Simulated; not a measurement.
Values are calculated unless marked as measured or tabulated.
Am VI, configuration [Rn] 5f4. Level of theory: Dirac Kohn-Sham, relativistic LDA (MacDonald-Vosko exchange, VWN5 correlation), spin-unpolarised, spherical densities, finite nucleus; open shells fill j = l - 1/2 first; Fermi nuclear charge, rms radius 5.9048 fm (a radial shooting solver on a logarithmic mesh with Libxc functionals).

Normalised radial functions P(r) = r R(r) (large component), r in bohr:

r	5d3/2	6p1/2
0.000705	0.0000	0.0101
0.0008207	0.0001	0.0116
0.0009478	0.0001	0.0132
0.001095	0.0001	0.0150
0.001264	0.0001	0.0171
0.001472	0.0002	0.0196
0.0017	0.0003	0.0225
0.001963	0.0004	0.0258
0.002267	0.0005	0.0296
0.002618	0.0007	0.0341
0.003048	0.0010	0.0396
0.00352	0.0014	0.0457
0.004065	0.0020	0.0529
0.004695	0.0028	0.0611
0.005465	0.0039	0.0712
0.006312	0.0055	0.0822
0.007289	0.0077	0.0946
0.008418	0.0108	0.1084
0.009722	0.0151	0.1234
0.01132	0.0215	0.1402
0.01307	0.0299	0.1564
0.0151	0.0414	0.1718
0.01743	0.0569	0.1850
0.0203	0.0788	0.1944
0.02344	0.1062	0.1966
0.02707	0.1412	0.1892
0.03126	0.1848	0.1695
0.0361	0.2373	0.1347
0.04203	0.3014	0.0803
0.04854	0.3673	0.0129
0.05606	0.4324	-0.0657
0.06474	0.4879	-0.1471
0.07537	0.5220	-0.2218
0.08704	0.5156	-0.2649
0.1005	0.4561	-0.2644
0.1161	0.3328	-0.2087
0.1341	0.1444	-0.0970
0.1561	-0.1094	0.0645
0.1803	-0.3675	0.2240
0.2082	-0.5920	0.3430
0.2404	-0.7252	0.3761
0.2799	-0.7116	0.2871
0.3232	-0.5273	0.0921
0.3733	-0.1907	-0.1636
0.4311	0.2427	-0.4030
0.4979	0.6880	-0.5417
0.5796	1.0696	-0.5114
0.6694	1.2739	-0.3027
0.7731	1.2979	0.0356
0.8928	1.1643	0.4170
1.039	0.9159	0.7612
1.2	0.6505	0.9570
1.386	0.4123	0.9977
1.601	0.2319	0.9010
1.849	0.1145	0.7155
2.153	0.0464	0.4890
2.486	0.0167	0.2973
2.871	0.0049	0.1563
3.316	0.0012	0.0698
3.86	0.0002	0.0244
4.458	0.0000	0.0073
5.148	0.0000	0.0017

5d3/2: eigenvalue -178.84 eV, 2 radial nodes at r = 0.147, 0.399 bohr, <r> = 0.802 bohr, 90 % of the charge inside 1.16 bohr. 6p1/2: eigenvalue -86.074 eV, 4 radial nodes at r = 0.0498, 0.147, 0.341, 0.763 bohr, <r> = 1.46 bohr, 90 % of the charge inside 2.07 bohr.

Time and hardware: the run behind this took 0.2 s of wall time on one thread (processor not recorded).
